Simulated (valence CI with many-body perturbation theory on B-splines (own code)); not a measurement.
**Forbidden lines of Ts¹³⁺**

Level of theory: configuration interaction combined with many-body perturbation theory (CI+MBPT): four valence electrons over a frozen Dirac-Fock core [Rn] 5f14, a basis of 7 s, 7 p, 8 d, 6 f, 4 g, 1 h functions for each j, with the one-electron correlation potential Σ1, the two-electron term Σ2, the three-electron term Σ3, Breit, model QED; selected CI, second order for the rest, scaled by the run's own slope (own B-spline code, finite nucleus).

No measured levels were compared; by estimate terms of the open shell hold to 2 to 4 % of their energy, and close levels can change places. Excitations out of the core, of the other parity, are not computed and may begin above about 48.7 eV (a cautious bound); beyond it only levels of the ground parity were kept, without lifetimes. The start configuration was taken from a lighter ion of the sequence.

Lines 51 to 100 of 120 in falling wavelength, among levels below 393190 cm⁻¹, chosen from the decays that carry over 1 % of a level's rate. Wavelengths and rates use the calculated energies, so an error of 3000 cm⁻¹ moves a line at 148.4 nm by 4.5 % and its rate by three times that or more. Electric multipoles are in the length gauge, E1 and E2 with the static RPA response of the core. Weak lines are less certain than strong ones. Lines between different terms over intervals too small for the method are left out, as are lines whose strength nearly cancels.

Levels are named by their leading jj configuration (3d3/2^4 stands for four electrons in 3d with j = 3/2), which in mixed levels can hold well under half, so a name can repeat and another be missing. Letters in brackets count levels of one name in rising energy.

| λ vac (nm) | Upper | Lower | Type | A (s⁻¹) | Branch % |
| --- | --- | --- | --- | --- | --- |
| 148.6 | (6d3/2^2 6d5/2^2) J=2 [a] | (6d3/2^3 6d5/2) J=1 | M1 | 6.65e+03 | 82.4 |
| 148.4 | (6d3/2 6d5/2^3) J=4 [b] | (6d3/2^2 6d5/2^2) J=4 [c] | M1 | 1.83e+03 | 24.1 |
| 147.9 | (6d3/2 6d5/2^3) J=4 [a] | (6d3/2^2 6d5/2^2) J=4 [a] | M1 | 7.37e+03 | 69.7 |
| 147.4 | (6d3/2 6d5/2^3) J=2 [a] | (6d3/2^2 6d5/2^2) J=3 [b] | M1 | 2.75e+03 | 28.4 |
| 145.3 | (6d3/2 6d5/2^3) J=5 | (6d3/2^2 6d5/2^2) J=5 | M1 | 1.61e+03 | 27.5 |
| 143.9 | (6d3/2 6d5/2^3) J=3 [b] | (6d3/2^2 6d5/2^2) J=4 [b] | M1 | 9.24e+02 | 13.0 |
| 143.7 | (6d3/2 6d5/2^3) J=1 [b] | (6d3/2^2 6d5/2^2) J=2 [c] | M1 | 2.43e+03 | 26.8 |
| 143.4 | (6d3/2^2 6d5/2^2) J=3 [b] | (6d3/2^3 6d5/2) J=2 | M1 | 1.04e+02 | 3.2 |
| 143.1 | (6d3/2 6d5/2^3) J=3 [b] | (6d3/2^2 6d5/2^2) J=2 [b] | M1 | 1.26e+03 | 17.7 |
| 142.0 | (6d3/2^2 6d5/2^2) J=3 [b] | (6d3/2^3 6d5/2) J=4 | M1 | 2.46e+03 | 75.8 |
| 141.6 | (6d3/2 6d5/2^3) J=3 [c] | (6d3/2^2 6d5/2^2) J=2 [c] | M1 | 1.86e+03 | 29.8 |
| 141.3 | (6d3/2 6d5/2^3) J=6 | (6d3/2^2 6d5/2^2) J=5 | M1 | 2.79e+03 | 54.9 |
| 140.7 | (6d3/2^2 6d5/2^2) J=2 [b] | (6d3/2^3 6d5/2) J=2 | M1 | 1.06e+03 | 71.6 |
| 140.7 | (6d3/2^2 6d5/2^2) J=2 [b] | (6d3/2^3 6d5/2) J=2 | E2 | 1.71e+01 | 1.2 |
| 140.4 | (6d3/2 6d5/2^3) J=3 [b] | (6d3/2^2 6d5/2^2) J=3 [b] | M1 | 2.70e+03 | 38.0 |
| 139.9 | (6d3/2^2 6d5/2^2) J=4 [b] | (6d3/2^3 6d5/2) J=2 | E2 | 1.20e+01 | 1.1 |
| 139.3 | (6d3/2 6d5/2^3) J=3 [a] | (6d3/2^2 6d5/2^2) J=2 [a] | M1 | 6.82e+03 | 57.0 |
| 139.0 | (6d3/2^3 6d5/2) J=2 | (6d3/2^4) J=0 | E2 | 2.55e+01 | 25.3 |
| 138.6 | (6d3/2^2 6d5/2^2) J=4 [b] | (6d3/2^3 6d5/2) J=4 | M1 | 3.40e+01 | 3.2 |
| 136.6 | (6d3/2 6d5/2^3) J=2 [a] | (6d3/2^2 6d5/2^2) J=1 | M1 | 1.20e+03 | 12.5 |
| 131.9 | (6d3/2 6d5/2^3) J=2 [b] | (6d3/2^2 6d5/2^2) J=2 [c] | M1 | 2.79e+03 | 40.6 |
| 131.4 | (6d3/2 6d5/2^3) J=5 | (6d3/2^2 6d5/2^2) J=4 [a] | M1 | 9.50e+02 | 16.2 |
| 129.5 | (6d3/2 6d5/2^3) J=1 [a] | (6d3/2^2 6d5/2^2) J=2 [a] | M1 | 5.85e+03 | 39.2 |
| 128.8 | (6d3/2 6d5/2^3) J=1 [a] | (6d3/2^2 6d5/2^2) J=0 [a] | M1 | 5.41e+03 | 36.2 |
| 122.8 | (6d3/2^2 6d5/2^2) J=2 [c] | (6d3/2^3 6d5/2) J=3 | M1 | 4.79e+03 | 71.4 |
| 121.9 | (6d3/2 6d5/2^3) J=2 [a] | (6d3/2^2 6d5/2^2) J=3 [a] | M1 | 2.57e+03 | 26.6 |
| 118.5 | (6d3/2 6d5/2^3) J=1 [b] | (6d3/2^2 6d5/2^2) J=2 [b] | M1 | 2.13e+02 | 2.3 |
| 117.6 | (6d3/2 6d5/2^3) J=3 [c] | (6d3/2^2 6d5/2^2) J=4 [b] | M1 | 2.30e+02 | 3.7 |
| 117.1 | (6d3/2 6d5/2^3) J=3 [b] | (6d3/2^2 6d5/2^2) J=3 [a] | M1 | 7.15e+02 | 10.1 |
| 116.4 | (6d3/2^2 6d5/2^2) J=2 [c] | (6d3/2^3 6d5/2) J=2 | M1 | 1.71e+03 | 25.4 |
| 115.6 | (6d3/2 6d5/2^3) J=3 [b] | (6d3/2^2 6d5/2^2) J=4 [a] | M1 | 9.25e+02 | 13.0 |
| 115.2 | (6d3/2 6d5/2^3) J=2 [a] | (6d3/2^2 6d5/2^2) J=2 [a] | M1 | 9.88e+01 | 1.0 |
| 115.1 | (6d3/2^2 6d5/2^2) J=4 [c] | (6d3/2^3 6d5/2) J=3 | M1 | 1.72e+03 | 87.2 |
| 114.9 | (6d3/2 6d5/2^3) J=0 | (6d3/2^2 6d5/2^2) J=1 | M1 | 5.12e+03 | 95.3 |
| 114.2 | (6d3/2^2 6d5/2^2) J=2 [b] | (6d3/2^3 6d5/2) J=1 | M1 | 2.78e+02 | 18.7 |
| 112.4 | (6d3/2 6d5/2^3) J=4 [b] | (6d3/2^2 6d5/2^2) J=3 [b] | M1 | 1.99e+03 | 26.3 |
| 110.9 | (6d3/2 6d5/2^3) J=3 [b] | (6d3/2^2 6d5/2^2) J=2 [a] | M1 | 1.85e+02 | 2.6 |
| 110.8 | (6d3/2 6d5/2^3) J=2 [b] | (6d3/2^2 6d5/2^2) J=4 [b] | E2 | 1.21e+02 | 1.8 |
| 110.3 | (6d3/2 6d5/2^3) J=2 [b] | (6d3/2^2 6d5/2^2) J=2 [b] | M1 | 1.53e+02 | 2.2 |
| 109.8 | (6d3/2 6d5/2^3) J=1 [b] | (6d3/2^2 6d5/2^2) J=1 | M1 | 1.21e+03 | 13.3 |
| 108.8 | (6d3/2 6d5/2^3) J=2 [b] | (6d3/2^2 6d5/2^2) J=3 [b] | M1 | 5.85e+02 | 8.5 |
| 108.7 | (6d3/2^2 6d5/2^2) J=4 [c] | (6d3/2^3 6d5/2) J=4 | E2 | 3.69e+01 | 1.9 |
| 103.1 | (6d3/2 6d5/2^3) J=4 [b] | (6d3/2^2 6d5/2^2) J=5 | M1 | 2.54e+03 | 33.5 |
| 102.8 | (6d3/2 6d5/2^3) J=2 [b] | (6d3/2^2 6d5/2^2) J=1 | M1 | 1.36e+03 | 19.8 |
| 100.4 | (6d3/2^2 6d5/2^2) J=2 [d] | (6d3/2^3 6d5/2) J=3 | E2 | 8.35e+01 | 10.8 |
| 100.4 | (6d3/2^2 6d5/2^2) J=2 [d] | (6d3/2^3 6d5/2) J=3 | M1 | 7.21e+01 | 9.3 |
| 99.03 | (6d3/2 6d5/2^3) J=3 [c] | (6d3/2^2 6d5/2^2) J=3 [a] | M1 | 5.70e+02 | 9.1 |
| 96.94 | (6d3/2 6d5/2^3) J=4 [b] | (6d3/2^2 6d5/2^2) J=3 [a] | M1 | 1.60e+02 | 2.1 |
| 96.13 | (6d3/2^2 6d5/2^2) J=2 [d] | (6d3/2^3 6d5/2) J=2 | M1 | 2.10e+02 | 27.2 |
| 96.13 | (6d3/2^2 6d5/2^2) J=2 [d] | (6d3/2^3 6d5/2) J=2 | E2 | 1.16e+01 | 1.5 |

Cost: the run behind this took 6.6 min on one thread of Intel Xeon at 2.3 GHz. The host was shared with other jobs, which can slow a run.
